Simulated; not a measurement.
Reaction (formal exchange of groups at a Ga–S bond): `[F][GaH][SH]` + `O/C=C\F` → `[OH][GaH][F]` + `F/C=C\S`

Computed with an electronic-structure code on PBE0-D4/def2-TZVP structures; ΔE is electronic, products minus reactants. CBS: MP2 limit from def2 TZ/QZ plus the TZ coupled-cluster correction, frozen cores. Double bonds are as drawn, so ΔE can hold a change between cis and trans. DFT in def2-TZVPP. For Ga outer-core shells are correlated without core-valence functions, which leaves a few kJ/mol of doubt a bond. Scalar relativity is left out up to krypton. Each species was taken in one conformer, which may not be the lowest.

```csv
species,BHLYP energy (Eh)
`[F][GaH][SH]`,-2424.16259
`O/C=C\F`,-253.03133
`[OH][GaH][F]`,-2101.17226
`F/C=C\S`,-576.01606
```

Work out ΔE.

ΔE = (-2101.17226) + (-576.01606) − (-2424.16259) − (-253.03133) = 0.00560 Eh = +3.5 kcal/mol. CCSD(T)/CBS gives +1.2 kcal/mol.

Largest T1 diagnostic among the species: 0.015.

In def2-TZVPP, CCSD(T) changes the Hartree–Fock value by −3.5 kcal/mol (the triples alone add −0.4 kcal/mol) and MP2 changes it by −5.5 kcal/mol. Leaving LDA and LC-ωPBE aside and taking each functional with its dispersion term where it has one, the values, not all of them listed here, spread over 2.6 kcal/mol, from B2PLYP to HSE06-D4. LDA lies +0.7 kcal/mol from PBE without D4.

Wall times of runs on species here (5 to 7 atoms): LC-wPBE/def2-TZVPP single point (3 runs), 1.8 to 3.2 s each; PBE0-D4/def2-TZVP vibrational analysis (4 runs), 46 to 77 s each. They ran on 2 threads of Arm Neoverse V1 or Arm Neoverse V2 (where recorded). Some hosts were shared with other jobs. The program was a development build.
